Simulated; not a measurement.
Breaking the Be1–H2 bond and 1 like it together in BeH2 (SMILES [BeH2]) (multiplicity 1 held, fragments rigid). Energies count from the point at 1.330 Å.
Geometry at that point (charge 0, multiplicity 1):
```xyz
3

Be     0.00000     0.00000     0.00000
H      0.00000     0.00000    -1.33009
H      0.00000     0.00000     1.33009
```

R- and RO- levels are restricted; in cc, def2 and unpolarised 6-31G sets they are followed outwards from rest. Active spaces are followed from a long bond inwards. Full CI gives the lowest state of the spin. Levels need not reach the same state.

Frozen-core correlation.

The values were computed with an electronic-structure code (Gaussian orbitals).

R-PBE/cc-pVTZ gives 193.57 kcal/mol for the energy at R = 4.256 Å.

Q: Where do these levels fall relative to PBE: R-r2SCAN/cc-pVTZ, R-B3LYP/cc-pVTZ, R-wB97X-V/cc-pVTZ, R-MP2/cc-pVTZ, R-CCSD(T)/cc-pVTZ, SC-NEVPT2 on CASSCF(4,4)/cc-pVTZ, FIC-MRCISD+Q on CASSCF(4,4)/cc-pVTZ, FCI/cc-pVTZ.

A: R-r2SCAN/cc-pVTZ 12.65; R-B3LYP/cc-pVTZ 19.95; R-wB97X-V/cc-pVTZ 65.65; R-MP2/cc-pVTZ -60.20; R-CCSD(T)/cc-pVTZ -60.15; SC-NEVPT2 on CASSCF(4,4)/cc-pVTZ -50.43; FIC-MRCISD+Q on CASSCF(4,4)/cc-pVTZ -49.33; FCI/cc-pVTZ -49.07 kcal/mol. 3 of 8 lie above PBE; the widest gap is to R-wB97X-V/cc-pVTZ. With both bonds stretched this far, restricted coupled cluster breaks down: R-CCSD(T) falls below full CI, which is a failure of the method and not the true energy of breaking the bonds.

Doubts at one or more of the structures used: a restricted determinant that unrestricted orbitals would lower (R-PBE/cc-pVTZ, R-r2SCAN/cc-pVTZ, R-B3LYP/cc-pVTZ, R-wB97X-V/cc-pVTZ, R-MP2/cc-pVTZ, R-CCSD(T)/cc-pVTZ); other coupled-cluster roots lie near (R-CCSD(T)/cc-pVTZ); T1 above 0.05 (R-CCSD(T)/cc-pVTZ).

The program is an electronic-structure code.
